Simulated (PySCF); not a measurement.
Precursor series Zn CH3-N(CH3)2. Gas-phase values, no solvent. One relaxed conformer stands for each flexible species; it need not be the lowest.

The HOMO from two functionals at the same geometries (BP86-D3(BJ)/def2-SVP), both in PySCF: PBE-D3(BJ)/def2-TZVP and B3LYP-D3(BJ)/def2-TZVP. B3LYP has the VWN-RPA correlation part, as in Gaussian. 

```
species                                              B3LYP-D3(BJ)/def2-TZVP (eV)
---------------------------------------------------  ---------------------------
0 of 2 CH3 replaced by N(CH3)2 ([Zn(CH3)2])                                -6.94
1 of 2 CH3 replaced by N(CH3)2 ([Zn(CH3)(N(CH3)2)])                        -5.37
2 of 2 CH3 replaced by N(CH3)2                                             -5.55
```

Task: What does PBE-D3(BJ)/def2-TZVP give for each?

Result: 
- 0 of 2 CH3 replaced by N(CH3)2 ([Zn(CH3)2]): -6.03
- 1 of 2 CH3 replaced by N(CH3)2 ([Zn(CH3)(N(CH3)2)]): -4.36
- 2 of 2 CH3 replaced by N(CH3)2: -4.52
Over these rows, drawn at random from the members with no instability flagged (it was tested for open shells, ions and some series alone), PBE minus B3LYP-D3(BJ): mean +0.99 eV, from +0.91 eV to +1.03 eV.
